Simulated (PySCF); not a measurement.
A GIAO shielding run with PySCF 2.14 (density fitting, scalar relativity only through the core potential, gas phase) on `[O+]#[C-]->[Ru+2]1234(<-[SH2])(<-[C-]#[O+])<-[cH]5[cH]->1[cH]->2[cH-]->3[cH]->45`, [C7H7O2RuS]+:

```
$ OMP_NUM_THREADS=1 python probes_run.py task.json out

{"job": {"kind": "nmr", "xc": "PBE0", "basis": {"default": "pcSseg-1", "Ru": "def2-TZVP"}}, "charge": 1, "multiplicity": 1}
Ru     0.062263     0.103611    -0.420772
C      0.283539    -1.014215     1.506180
C     -1.090149    -0.601917     1.360731
C     -1.116034     0.813821     1.333826
C      0.232249     1.294479     1.417073
C      1.085598     0.150141     1.563891
H      0.639289    -2.040970     1.590325
H     -1.956035    -1.262041     1.318584
H     -2.008802     1.433640     1.244007
H      0.542767     2.337844     1.452714
H      2.169193     0.174157     1.682277
C      1.650012     0.499732    -1.368680
O      2.623432     0.738554    -1.905676
C     -0.944592     1.177251    -1.606038
O     -1.575704     1.843654    -2.277097
S     -0.341732    -1.905729    -1.660881
H     -1.076922    -1.572479    -2.749520
H      0.765308    -2.152605    -2.403205
```

Hardware: 1 thread of an AMD EPYC, shared host. The job also computes population analyses, field gradients, ring-centre shieldings.

**Question.** How large is the calculation?

**Answer.** 96 electrons, 252 basis functions and 1373 auxiliary functions.

**Question.** How long does it take, and how much memory does it need?

**Answer.** 3.3 min of wall time, with 17 SCF cycles and 6 response iterations; peak memory 1.5 GiB. Times on a shared host scatter by some tens of per cent.

**Question.** And these other runs on the same molecule and hardware: GIAO shielding at wB97X-D/pcSseg-1 (def2-TZVP on Ru)?

**Answer.** wB97X-D/pcSseg-1 (def2-TZVP on Ru): 252 functions, 3.3 min.
